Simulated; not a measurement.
`C[Si](Cl)(Cl)C#N` + H–F → `C[Si](F)(Cl)C#N` + HCl at 500 K and 1 bar (ligand exchange at the Si–Cl bond).

Isolated molecules relaxed with PBE0-D4/def2-TZVP; ΔE leaves out vibrations. CBS: MP2 limit from def2 TZ/QZ plus the TZ coupled-cluster correction, frozen cores. This one scheme is used for every species.

| species | CCSD(T)/CBS energy (Eh) | H − E (kJ/mol) | S (J/(mol·K)) |
| --- | --- | --- | --- |
| `C[Si](Cl)(Cl)C#N` | -1341.36541 | 179.7 | 441.7 |
| H–F | -100.39570 | 39.4 | 188.7 |
| `C[Si](F)(Cl)C#N` | -981.39630 | 181.3 | 429.0 |
| HCl | -460.38127 | 32.5 | 201.9 |

H − E and S are ideal-gas, rigid-rotor, harmonic terms from PBE0-D4/def2-TZVP, for one conformer and one mirror image of each species. 1 Eh = 2625.50 kJ/mol, R = 8.31446 J/(mol·K).

Q: By hand: ΔE, ΔH, ΔS and ΔG.

A: ΔE = (-981.39630) + (-460.38127) − (-1341.36541) − (-100.39570) = -0.01646 Eh = -43.2 kJ/mol. Δ(H − E) = 181.3 + 32.5 − 179.7 − 39.4 = -5.3, so ΔH = -48.5 kJ/mol. ΔS = 429.0 + 201.9 − 441.7 − 188.7 = 0.5 J/(mol·K). ΔG = -48.5 − 500 × (0.5)/1000 = -48.8 kJ/mol.

Q: By hand: the equilibrium constant, and the temperature at which ΔG would vanish if ΔH and ΔS stayed fixed.

A: log₁₀ K = −ΔG/(RT ln 10) = 5.1. ΔH and −TΔS have one sign here, so there is no such temperature.

The number of gas molecules stays the same, so ΔS is small and ΔH decides. A doubt of 5 kJ/mol in ΔE shifts log₁₀ K by 0.5 here. Other conformers and mirror images would add mixing entropy, several J/(mol·K) or more a flexible species. These are equilibria of isolated gas molecules and say nothing of rates. Largest T1 diagnostic: 0.012 (customary marks: 0.02 for closed shells, 0.045 for open ones).

ΔS is within the doubt of such terms, so its sign, and with it that verdict, could turn.

Wall times of runs on species here (2 to 9 atoms): PBE0-D4/def2-TZVP relaxation (4 runs), 0.65 to 25 s each on 2 threads, plus one NVIDIA H100 GPU for 2 of the runs; PBE0-D4/def2-TZVP vibrational analysis (4 runs), 1.2 s to 1.8 min each on 2 threads, plus one NVIDIA H100 GPU for 2 of the runs. The processor was AMD EPYC 7R13 (where recorded). Some hosts and some GPUs were shared, and the program was a development build.
